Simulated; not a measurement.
The gradient vanishes at this geometry of [Si(OH)4]+.

```xyz
9

O      1.1339     1.4677     0.0000
Si     0.0000     0.1989     0.0000
O     -1.2752    -0.8845     0.0000
O     -1.1339     1.4677     0.0000
O      1.2752    -0.8845     0.0000
H      2.0725     1.1707     0.0000
H     -1.1542    -1.8535     0.0000
H     -2.0725     1.1707     0.0000
H      1.1542    -1.8535     0.0000
```
Charge +1, spin multiplicity 2.

Task: Minimum or saddle, according to PBE/def2-TZVP, unrestricted as run?

Result: Saddle of order 2, 522i, 169i cm⁻¹. Vibrational wavenumbers (cm⁻¹): 522i, 169i, 332, 352, 356, 403 (the lowest ones). The lowest imaginary mode moves mainly H8, H6, H7, H9. Stepping along it and relaxing lowers the energy by 2.03 kcal/mol: the bonds are kept (that point against this one: another conformation, H–O–Si–O torsions 24/27/154° against 0/180°), and the point group is then Cs (first-order saddle, 191i cm⁻¹). Further pushes lead 44.1 kcal/mol lower still, to a minimum (same bonds; C2). At the final point <S²> = 0.75.
